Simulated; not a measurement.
A nucleus of charge 69.5 with 69 electrons, configuration [Xe] 4f13 6s2.

Calculated with a radial shooting solver on a logarithmic mesh with Libxc functionals: scalar-relativistic Kohn-Sham, BLYP, spin-polarised, spherical densities, finite nucleus; open shells are filled with parallel spins first (spin-orbit coupling, left out, can overturn this in heavy ions); Fermi nuclear charge, rms radius 5.2256 fm.

Energy parts (eV):
total: -375828.87
kinetic: 408951.62
electron-nucleus: -923846.75
Hartree: 146943.95
exchange-correlation: -7877.69

Orbitals (lengths in bohr, moments of r in powers of bohr; <r^-3> diverges for s and p1/2):
orbital  occ.  eigenvalue (eV)  <r^-3>       <r^4>
1s up       1        -60260.30       -   7.812e-07
1s down     1        -60260.30       -   7.812e-07
2s up       1        -10194.99       -   0.0001204
2s down     1        -10194.98       -   0.0001204
2p up       3        -8996.072   15550  0.00009220
2p down     3        -8996.063   15550  0.00009220
3s up       1        -2300.599       -    0.004516
3s down     1        -2300.145       -    0.004514
3p up       3        -1938.279    3381    0.004788
3p down     3        -1937.825    3382    0.004785
3d up       5        -1493.508   445.5    0.003739
3d down     5        -1493.161   445.6    0.003736
4s up       1        -459.0971       -      0.1093
4s down     1        -458.1551       -      0.1094
4p up       3        -340.0134   767.5      0.1452
4p down     3        -339.0910   767.1      0.1453
4d up       5        -182.4868   85.15      0.2248
4d down     5        -181.5874   85.07      0.2253
5s up       1         -60.3485       -       4.072
5s down     1         -59.9391       -       4.109
5p up       3         -32.8783   95.96       8.896
5p down     3         -32.5907   95.09       9.018
4f up       7         -10.3668   12.23       2.105
4f down     6          -9.5807   12.13       2.285
6s up       1          -7.0885       -       324.9
6s down     1          -7.0590       -       328.2

The highest occupied level is 6s down at -7.059 eV. Spin moment in Bohr magnetons: 1. The electron density at the nucleus is 1.046e+06 e/bohr^3 (large components only). The spin density at the nucleus is 0.538 e/bohr^3 (1s 0.002, 2s -0.268, 3s -3.551, 4s 1.009, 5s 3.064, 6s 0.281).

Timing: the run behind this needed 0.31 s of wall time on one thread (processor not recorded).
